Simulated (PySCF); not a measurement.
## ¹⁵N chemical shifts

[PySCF: coordinates at the GFN2-xTB level; GIAO PBE0/pcSseg-1 shieldings; a single conformation; non-relativistic; no solvent model; fast rotation and ring inversion assumed for equivalent nuclei]

Shieldings were converted by a linear fit to measured shifts: ¹⁵N (scatter 6.3 ppm rms vs CH3NO2, solution or neat liquid). A few per cent of atoms miss by over 2 rms, more outside the fitted compound classes.

Q: Give the ¹⁵N shifts of `Cc1[nH]nnc1C(C)(C)C`, `NCC[SiH2]NCC(F)(F)F`, `CCCn1cc(CC)nn1`, `CC(=O)N[C@@H]1CN[SiH2]C1`, `CC[C@H](C)n1nncc1C`, `CCN[Si@@H](NC)C(F)(F)F`, `N#C/C=C(/Cl)CCl`.

A: 
```
                                                             compound                                            environment  δ (ppm)
   [CH3:1][c:2]1[nH:3][n:4][n:5][c:6]1[C:7]([CH3:8])([CH3:9])[CH3:10]                 N4: pyridine-type nitrogen of an azole    -35.7
   [CH3:1][c:2]1[nH:3][n:4][n:5][c:6]1[C:7]([CH3:8])([CH3:9])[CH3:10]                 N5: pyridine-type nitrogen of an azole    -40.0
   [CH3:1][c:2]1[nH:3][n:4][n:5][c:6]1[C:7]([CH3:8])([CH3:9])[CH3:10]                         N3: pyrrole-type ring nitrogen   -154.1
  [NH2:1][CH2:2][CH2:3][SiH2:4][NH:5][CH2:6][C:7]([F:8])([F:9])[F:10]                                     N1: amine nitrogen   -344.9
  [NH2:1][CH2:2][CH2:3][SiH2:4][NH:5][CH2:6][C:7]([F:8])([F:9])[F:10]                        N5: nitrogen bonded to C, Si, H   -377.8
   [CH3:1][CH2:2][CH2:3][n:4]1[cH:5][c:6]([CH2:7][CH3:8])[n:9][n:10]1                N10: pyridine-type nitrogen of an azole    -25.0
   [CH3:1][CH2:2][CH2:3][n:4]1[cH:5][c:6]([CH2:7][CH3:8])[n:9][n:10]1                 N9: pyridine-type nitrogen of an azole    -35.8
   [CH3:1][CH2:2][CH2:3][n:4]1[cH:5][c:6]([CH2:7][CH3:8])[n:9][n:10]1                         N4: pyrrole-type ring nitrogen   -146.7
     [CH3:1][C:2](=[O:3])[NH:4][C@@H:5]1[CH2:6][NH:7][SiH2:8][CH2:9]1                                N4: amide-type nitrogen   -257.4
     [CH3:1][C:2](=[O:3])[NH:4][C@@H:5]1[CH2:6][NH:7][SiH2:8][CH2:9]1  N7: nitrogen bonded to C, Si, H, in a 5-membered ring   -377.6
   [CH3:1][CH2:2][C@H:3]([CH3:4])[n:5]1[n:6][n:7][cH:8][c:9]1[CH3:10]                 N6: pyridine-type nitrogen of an azole    -31.8
   [CH3:1][CH2:2][C@H:3]([CH3:4])[n:5]1[n:6][n:7][cH:8][c:9]1[CH3:10]                 N7: pyridine-type nitrogen of an azole    -35.7
   [CH3:1][CH2:2][C@H:3]([CH3:4])[n:5]1[n:6][n:7][cH:8][c:9]1[CH3:10]                         N5: pyrrole-type ring nitrogen   -139.7
[CH3:1][CH2:2][NH:3][Si@@H:4]([NH:5][CH3:6])[C:7]([F:8])([F:9])[F:10]                        N3: nitrogen bonded to C, Si, H   -356.1
[CH3:1][CH2:2][NH:3][Si@@H:4]([NH:5][CH3:6])[C:7]([F:8])([F:9])[F:10]                        N5: nitrogen bonded to C, Si, H   -375.8
                                                      N#C/C=C(/Cl)CCl                                       nitrile nitrogen    -86.3
```

Run times: 7 timed runs behind this (PBE0/pcSseg-1 NMR shielding; inputs of 10 to 23 atoms) needed 14 s to 1.7 min of wall time each (median 62 s), on one thread of various Arm Neoverse and Intel Xeon processors (where recorded). Some hosts were shared with other jobs.
